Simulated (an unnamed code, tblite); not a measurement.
Cost and result up the ladder for Cu(CO)(OH) (CHCuO₂) (5 atoms). Charge 0, multiplicity 1. Geometry: PBE0-D4/def2-TZVP.

```
atom    x (Å)    y (Å)    z (Å)
 Cu1   0.0173  -0.1021   0.1612
  C2   0.1382  -0.4584  -1.5768
  O3   0.2113  -0.6668  -2.6820
  O4  -0.0854   0.1680   1.9036
  H5  -0.2814   1.0593   2.1940
```

The unnamed code on 4 threads of Intel Xeon on a shared host; xTB runs through tblite. Times are rough, summed over both states, and most runs start from the orbitals of an earlier one. PBE0-D4/def2-TZVP serves as the yardstick here, not as an exact answer. The other state is a triplet.

The xTB rows come from tblite.

xTB has no spin-polarisation term.

```
                         level  functions  wall time
                      GFN1-xTB         23          -
                      GFN2-xTB         22          -
PBE-D4/def2-TZVP (with forces)        144       16 s
             PBE0-D4/def2-TZVP        144       17 s
```

(1) Estimate what each level gives for the vertical triplet (eV).

Answers

(1) 
```
                         level  vertical triplet (eV)  difference from PBE0-D4/def2-TZVP (eV)
                      GFN1-xTB                   2.95                                   -0.60
                      GFN2-xTB                   3.30                                   -0.25
PBE-D4/def2-TZVP (with forces)                   3.87                                    0.32
             PBE0-D4/def2-TZVP                   3.55                                    0.00
```
